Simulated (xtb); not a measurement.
Someone meant to run GFN2-xTB (xtb 6.7.1) on iodoethane (C2H5I), singlet, geometry from GFN2-xTB, atoms displaced at random by about 0.06 Å a coordinate.

The xtb input:
```
$ xtb mol.xyz --gfn 2 --chrg 0 --uhf 0 --ohess --iterations 3 --json

# file mol.xyz
8

C     -2.43631858    -0.36375200    -0.26890010
C     -1.06363947    -1.05880069    -0.46465013
I      0.52351071     0.21680605     0.02366693
H     -2.63896652    -0.05403902     0.87079151
H     -3.26396059    -0.99793460    -0.51348345
H     -2.59494611     0.48055581    -0.85046652
H     -0.97677840    -1.95445734     0.13322545
H     -0.93437891    -1.39241481    -1.32715389
```

The log (banner, timings and long lists left out):

```
          :  Broyden damping             0.4000000          :
          :  net charge                          0          :
          :  unpaired electrons                  0          :
          ...................................................

 iter      E             dE          RMSdq      gap      omega  full diag
   1    -10.7359235 -0.107359E+02  0.753E+00    5.62       0.0  T
   2    -10.7484148 -0.124913E-01  0.484E+00    5.19       1.0  T
   3    -10.7466444  0.177038E-02  0.251E+00    5.27       1.0  T

   *** convergence criteria cannot be satisfied within 3 iterations ***

         #    Occupation            Energy/Eh            Energy/eV
      -------------------------------------------------------------
         1        2.0000           -0.7416421             -20.1811
       ...           ...                  ...                  ...
         4        2.0000           -0.5200228             -14.1505
         5        2.0000           -0.5143764             -13.9969
         6        2.0000           -0.4934469             -13.4274
         7        2.0000           -0.4631086             -12.6018
         8        2.0000           -0.4601618             -12.5216
ERROR STOP

Error termination. Backtrace:
         9        2.0000           -0.4086269             -11.1193
        10        2.0000           -0.4055528             -11.0357 (HOMO)
        11                         -0.2119866              -5.7684 (LUMO)
        12                          0.0009363               0.0255
        13                          0.0154197               0.4196
        14                          0.0262586               0.7145
        15                          0.0380965               1.0367
       ...                                ...                  ...
        22                          0.5428010              14.7704
      -------------------------------------------------------------
                  HL-Gap            0.1935662 Eh            5.2672 eV
             Fermi-level           -0.3087697 Eh           -8.4021 eV

########################################################################
[ERROR] Program stopped due to fatal error
-3- Single point calculation terminated
-2- xtb_calculator_singlepoint: Electronic structure method terminated
-1- scf: Self consistent charge iterator did not converge
########################################################################

abnormal termination of xtb
```

Problem. Diagnose this run.

Solution. --iterations 3 is too few SCF cycles. The run doesn't converge: `-1- scf: Self consistent charge iterator did not converge`. Mend: leave the default.
```diff
-$ xtb mol.xyz --gfn 2 --chrg 0 --uhf 0 --ohess --iterations 3 --json
+$ xtb mol.xyz --gfn 2 --chrg 0 --uhf 0 --ohess --json
```
The mended run converges and, as `--ohess` asks, optimises the geometry; the total energy of the relaxed molecule is -10.63876 Eh (electronic part, the quantity in the iteration table: -10.75155 Eh).
